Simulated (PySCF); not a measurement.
**What settings do to a single point of Gd(Cp)3**

The sound run of Gd(Cp)3 (singlet in the valence; each metal's 4f electrons, 7 of them, lie in its core potential, out of spins and levels) uses PySCF 2.14.0, RKS BP86, Gd lcecp-1-SVP with ECP53, C def2-SVP, H def2-SVP; non-relativistic Hamiltonian with scalar-relativistic core potentials where named; density fitting; no spin-orbit coupling, grid (50, 194), threshold 1e-8 Eh and 55 cycles, at the relaxed geometry:

```xyz
31

Gd    0.0000    0.0000    0.0000
C     2.5034   -1.2238    0.0000
C     2.4710   -0.3874   -1.1532
C     2.4631    0.9756   -0.7117
C     2.4631    0.9756    0.7117
C     2.4710   -0.3874    1.1532
H     2.5415   -2.3201    0.0000
H     2.5130   -0.7268   -2.1986
H     2.4842    1.8614   -1.3607
H     2.4842    1.8614    1.3607
H     2.5130   -0.7268    2.1986
C    -0.1918    2.7799    0.0000
C    -0.9000    2.3336   -1.1532
C    -2.0765    1.6453   -0.7117
C    -2.0765    1.6453    0.7117
C    -0.9000    2.3336    1.1532
H     0.7386    3.3611    0.0000
H    -0.6271    2.5398   -2.1986
H    -2.8541    1.2207   -1.3607
H    -2.8541    1.2207    1.3607
H    -0.6271    2.5398    2.1986
C    -2.3115   -1.5561    0.0000
C    -1.5710   -1.9463   -1.1532
C    -0.3866   -2.6210   -0.7117
C    -0.3866   -2.6210    0.7117
C    -1.5710   -1.9463    1.1532
H    -3.2800   -1.0409    0.0000
H    -1.8860   -1.8129   -2.1986
H     0.3700   -3.0821   -1.3607
H     0.3700   -3.0821    1.3607
H    -1.8860   -1.8129    2.1986
```

There Gd1 has a Mulliken charge of 0.45 e and the dipole about the centre of mass is 0.00 D. Each run below changes one thing and starts from free metal ions and neutral atoms unless it says otherwise; with 55 cycles, smearing, a level shift and second-order steps follow where DIIS fails, and their cycles count. Energy shifts count from the sound run. On f atoms grids over 110 angular points are at least (60, 302).

```csv
change,outcome,cycles,energy shift (eV),largest force component (eV/Å),charge on Gd1 (e),dipole about the centre of mass (D)
all coordinates × 1.12,converged,12,11.82,3.17,0.75,0.00
"spin (2S) set to 1, limit 60 cycles",refused,–,–,–,–,–
"H17 put 0.5 Å from Gd1, limit 100 cycles",not converged,49,–,–,–,–
threshold 1e-06,converged,8,0.0000,0.01,0.45,0.00
```

Q: How does the run with this change end: grid (99, 590)?

A: outcome converged, cycles 9, energy shift (eV) -0.0026, largest force component (eV/Å) 0.00, charge on Gd1 (e) 0.45, dipole about the centre of mass (D) 0.00.

Forces carry noise of the integration grid, about 0.01 to 0.03 eV/Å.

An lcecp potential fixes the number of 4f electrons, so in runs with it no electron can move into or out of that shell.

Run times: 6 of the runs behind this (PySCF; inputs of 31 atoms; 1 unconverged or failed) lasted 24 s to 3.4 min of wall time each (median 45 s), on 8 threads of Arm Neoverse V1. The hosts were shared, so the times are rough.
